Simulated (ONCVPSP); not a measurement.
# Transferability test, ONCV potential for Fe (Z = 26)

| Property | Result |
| --- | --- |
| Element | Fe (Z = 26) |
| Generator | ONCVPSP 4.0.1 |
| Type | optimised norm-conserving Vanderbilt (ONCV) |
| Functional | LDA (Perdew-Wang 92) |
| Relativity | scalar-relativistic |
| Frozen core | [Ar] |
| Valence charge | 8 |
| Reference configuration | 3d6 4s2 |
| Partial waves | 4s: rc 2.30 bohr, ncon 3, nbas 8, qcut 3 1/bohr, 2 projectors, debl 0.7 Ha; p scattering state at 0.23 Ha: rc 1.75 bohr, ncon 4, nbas 9, qcut 5.6 1/bohr, 1 projector; 3d: rc 1.60 bohr, ncon 3, nbas 8, qcut 8 1/bohr, 2 projectors, debl 3.3 Ha; f scattering state at 0.14 Ha: rc 2.45 bohr, ncon 4, nbas 8, qcut 4.7 1/bohr, 2 projectors, debl 0.6 Ha |
| Local potential | polynomial inside 1.10 bohr (lpopt 5, dvloc0 0 Ha) |
| Core correction | none |

Energies are relative to the spin-unpolarised reference configuration 3d6 4s2; without spin polarisation the order of configurations can differ from experiment. Not all tests gave a result: 1 of 4 tests not solved or not reliable.

```
valence configuration  charge  ΔE all-electron (eV)  error AE − PS (meV)
              3d6 4s1      +1                 8.974                 +4.0
              3d6 4s0      +2                25.459                  +34
              3d5 4s0      +3                59.993                 +115
```

Levels in the configuration 3d5 4s0:

```json
{"level": "3d", "all-electron (eV)": "-43.518", "pseudo (eV)": "-43.376"}
```

Note: ghosts flagged at negative energy: s at -51.6 eV; GHOST(+) flagged for p at 10.2 eV. A true bound ghost makes a file unfit for plane-wave use.

Cost: the ONCVPSP run behind this needed 3.6 s of wall time on one thread (processor not recorded).
